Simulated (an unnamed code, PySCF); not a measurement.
Input for the unnamed code:
Unnamed-code input:
```yaml
crystal:
  periodic: [false, false, false]
  atoms:
    - {symbol: C, position_ang: [2.76428167, 0.02032316, 0.86952861]}
    - {symbol: C, position_ang: [1.61935046, -0.12416121, -0.12695538]}
    - {symbol: O, position_ang: [1.74840559, -0.69107871, -1.19529565]}
    - {symbol: O, position_ang: [0.53081980, 0.45026855, 0.33963106]}
    - {symbol: C, position_ang: [-0.73141036, 0.25234398, -0.30773061]}
    - {symbol: C, position_ang: [-1.46598556, 1.57603375, -0.39246745]}
    - {symbol: C, position_ang: [-1.62289177, -0.78122846, 0.52706274]}
    - {symbol: O, position_ang: [-2.82637619, -0.90020259, 0.05958777]}
    - {symbol: H, position_ang: [3.71423001, -0.00073276, 0.34211685]}
    - {symbol: H, position_ang: [2.65562580, 0.94510300, 1.42887293]}
    - {symbol: H, position_ang: [2.72735988, -0.81634912, 1.56509304]}
    - {symbol: H, position_ang: [-0.56533635, -0.16719652, -1.30447630]}
    - {symbol: H, position_ang: [-1.41389722, 2.08334797, 0.56928856]}
    - {symbol: H, position_ang: [-1.06289584, 2.22800338, -1.16842192]}
    - {symbol: H, position_ang: [-2.50371578, 1.32524240, -0.60645914]}
    - {symbol: H, position_ang: [-0.99847619, -1.73438772, 0.52675964]}
    - {symbol: H, position_ang: [-1.55575428, -0.39479586, 1.59921369]}
basis:
  gaussian:
    orbitals: STO-3G
total_charge: -1
magnetization: {spin_polarized: false}
correlation: {method: ccsd_t, electrons: outside_noble_gas}
accuracy: high
```

Question: Give the equivalent PySCF input.

Answer: This is not unique; one that fits is 
```python
from pyscf import gto, scf, cc

mol = gto.Mole()
mol.atom = '''
    C     2.764282    0.020323    0.869529
    C     1.619350   -0.124161   -0.126955
    O     1.748406   -0.691079   -1.195296
    O     0.530820    0.450269    0.339631
    C    -0.731410    0.252344   -0.307731
    C    -1.465986    1.576034   -0.392467
    C    -1.622892   -0.781228    0.527063
    O    -2.826376   -0.900203    0.059588
    H     3.714230   -0.000733    0.342117
    H     2.655626    0.945103    1.428873
    H     2.727360   -0.816349    1.565093
    H    -0.565336   -0.167197   -1.304476
    H    -1.413897    2.083348    0.569289
    H    -1.062896    2.228003   -1.168422
    H    -2.503716    1.325242   -0.606459
    H    -0.998476   -1.734388    0.526760
    H    -1.555754   -0.394796    1.599214
'''
mol.basis = 'sto-3g'
mol.charge = -1
mol.spin = 0
mol.verbose = 4
mol.build()

mf = scf.RHF(mol)
mf.kernel()

mycc = cc.CCSD(mf, frozen=8)
mycc.kernel()
et = mycc.ccsd_t()
print('E(CCSD(T)) = %.10f' % (mycc.e_tot + et))
```

Both were run: the unnamed code gave -414.043924 Eh and PySCF -414.043924 Eh, 0.000 mEh apart.
